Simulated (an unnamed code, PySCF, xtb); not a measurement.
Pulling on the Ge1–H3 bond in ClGeH3 (SMILES [Cl][GeH3]) (multiplicity 1 held, fragments rigid). Energies count from the point at 1.533 Å.
Geometry at that point (charge 0, multiplicity 1):
```xyz
5

Ge    -0.68437     0.03164     0.00356
Cl     1.48817    -0.06879    -0.00774
H     -1.06959     1.46669    -0.37373
H     -1.14315    -0.32667     1.42175
H     -1.18623    -0.98290    -1.03035
```

```tsv
level	energy at R = 4.906 Å (kcal/mol)	cost
GFN2-xTB	92.61	-
R-HF/3-21G	176.37	-
U-HF/LANL2DZ	67.21	-
R-HF/def2-TZVPP	169.21	-
U-HF/def2-TZVPP	69.10	-
R-PBE/def2-TZVPP	110.99	×1
U-PBE/def2-TZVPP	83.29	-
R-r2SCAN/def2-TZVPP	120.63	×2
U-r2SCAN/def2-TZVPP	84.89	-
U-B3LYP/LANL2DZ	86.03	-
R-B3LYP/def2-TZVPP	122.52	×1
U-B3LYP/def2-TZVPP	86.19	-
R-wB97X-V/def2-TZVPP	154.98	×2
U-wB97X-V/def2-TZVPP	89.13	-
R-MP2/def2-TZVPP	116.08	-
U-MP2/def2-TZVPP	85.16	-
R-SCS-MP2/def2-TZVPP	107.27	-
U-SCS-MP2/def2-TZVPP	88.00	-
R-CCSD/def2-TZVPP	99.03	-
U-CCSD/def2-TZVPP	87.57	-
R-CCSD(T)/def2-TZVPP	78.43	×5
U-CCSD(T)/def2-TZVPP	87.63	-
CASSCF(2,2)/def2-TZVPP	79.06	-
SC-NEVPT2 on CASSCF(2,2)/def2-TZVPP	84.29	-
FIC-NEVPT4(SD) on CASSCF(2,2)/def2-TZVPP	87.40	-
FIC-MRCISD on CASSCF(2,2)/def2-TZVPP	86.83	-
FIC-MRCISD+Q on CASSCF(2,2)/def2-TZVPP	87.92	-
```

The rows run from 67.21 (U-HF/LANL2DZ) to 176.37 kcal/mol (R-HF/3-21G). In def2-TZVPP the value moves R-HF 169.21, R-MP2 116.08, R-CCSD 99.03, R-CCSD(T) 78.43, a shift of -90.78 from R-HF to R-CCSD(T). At this nearly broken bond restricted coupled cluster fails: R-CCSD ends too high and R-CCSD(T) too low beside U-CCSD(T) (87.63) and FIC-MRCISD+Q (87.92), so neither value is the bond's true energy. The 4 U-functionals in def2-TZVPP without D3 or D4 span 5.84, from U-PBE to U-wB97X-V.

R- and RO- levels are restricted; in cc, def2 and unpolarised 6-31G sets they are followed outwards from rest. U- levels take the lowest unrestricted solution at each point, which mixes spins at long bonds. Active spaces are followed from a long bond inwards. Curves can end on different states.

Frozen-core correlation. Filled d and f shells under p-block atoms count as core. Rows in 3-21G, LANL2DZ carry no dispersion term and start afresh at each structure; the Pople sets are all-electron and without relativity. LANL2DZ brings its own core potentials from Na on.

Doubts at one or more of the structures used: a restricted determinant that unrestricted orbitals would lower (R-HF/3-21G, R-HF/def2-TZVPP, R-PBE/def2-TZVPP, R-r2SCAN/def2-TZVPP, R-B3LYP/def2-TZVPP, R-wB97X-V/def2-TZVPP, R-MP2/def2-TZVPP, R-SCS-MP2/def2-TZVPP, R-CCSD/def2-TZVPP, R-CCSD(T)/def2-TZVPP); a spin-contaminated determinant (U-HF/LANL2DZ, U-HF/def2-TZVPP, U-PBE/def2-TZVPP, U-r2SCAN/def2-TZVPP, U-B3LYP/LANL2DZ, U-B3LYP/def2-TZVPP, U-wB97X-V/def2-TZVPP, U-MP2/def2-TZVPP, U-SCS-MP2/def2-TZVPP, U-CCSD/def2-TZVPP, U-CCSD(T)/def2-TZVPP); other coupled-cluster roots lie near (R-CCSD/def2-TZVPP, R-CCSD(T)/def2-TZVPP); T1 above 0.05 (R-CCSD/def2-TZVPP, R-CCSD(T)/def2-TZVPP).

Run with the unnamed code (Gaussian orbitals); PySCF for 3-21G rows, LANL2DZ rows; xtb for the GFN methods. Values without a source in brackets are computed. The GFN methods have no spin term and hold the electronic entropy of 300 K.

Costs are rough ratios of core time to R-PBE/def2-TZVPP (about 3 s over the structures, on one shared machine); a dash marks a level with no comparable run of its own.

The unnamed code is a program for electronic structure.
